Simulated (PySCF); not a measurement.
**Assignment exercise: C$_{5}$H$_{8}$Si**

Atom-mapped SMILES (the numbers label the heavy atoms): `[CH2:1]=[CH:2][C:3]#[C:4][SiH2:5][CH3:6]` (H(Xn): hydrogen on atom n). Ha(C1) is cis to C3; Hb(C1) is trans to C3.

- shieldings: GIAO PBE0/pcSseg-1
- geometry: GFN2-xTB
- code: PySCF
- a single conformation, in vacuum, averaged over atoms made equivalent by symmetry, fast rotation or ring inversion, non-relativistic Hamiltonian

Chemical shifts δ = σref − σ; $^{13}$C and $^{1}$H against TMS, all at this level.

(1) Assign these signals to the numbered atoms. $^{13}$C{$^{1}$H} NMR (computed): δ 138.3 (CH2), 125.0 (CH), 114.1 (C), 99.6 (C), -4.5 (CH3).

(2) Assign these signals to the numbered atoms. $^{1}$H NMR (300 MHz, computed): δ 6.15 (m, 1H), 6.10 (m, 1H), 5.91 (m, 1H), 4.55 (q, 2H), 0.31 (t, 3H).

## Answers

(1) 
| δ (ppm) | atoms | environment | reason |
| --- | --- | --- | --- |
| 138.3 | C1 | terminal =CH2 carbon | the olefinic region |
| 125.0 | C2 | alkene CH | an sp2 carbon of a C=C bond |
| 114.1 | C3 | alkyne carbon | – |
| 99.6 | C4 | alkyne carbon | the triple bond shields along its axis, which puts it between sp3 and sp2 carbons |
| -4.5 | C6 | methyl carbon bonded to Si | an electropositive neighbour leaves it electron-rich and shielded |

(2) 
```tsv
δ (ppm)	atoms	environment	reason
6.15	Ha(C1)	hydrogen on a terminal =CH2 carbon	a vinylic proton, deshielded by the sp2 carbon and the C=C anisotropy
6.10	H(C2)	hydrogen on an alkene CH	attached to an sp2 carbon and in the plane of the double bond
5.91	Hb(C1)	hydrogen on a terminal =CH2 carbon	olefinic region
4.55	H(Si5)	hydrogen on a silicon bonded to 2 C	–
0.31	H(C6)	hydrogen on a methyl carbon bonded to Si	an electropositive neighbour shields it, as in TMS itself
```

Ha(C1) and H(C2) lie closer than the usual error of such a calculation, so a measured spectrum could show them in the other order.

Shifts are as computed. Against solution values, carbons near 30 ppm lie about +3 ppm off and those near 130 ppm about +5 ppm. Of 1309 compounds with measured shifts, 239 miss one by over three times the rms of a fit or turn the order of signals round; such compounds aren't used in these exercises. Multiplicities follow the n + 1 count of equivalent neighbours, as no J values were calculated; m marks all less simple cases, F and P coupling included.

The PBE0/pcSseg-1 NMR shielding run behind this (14 atoms in its input) took 61 s on one thread of Intel Xeon at 2.5 GHz, with a peak memory of 0.7 GiB. The host was shared with other jobs, which can slow a run.
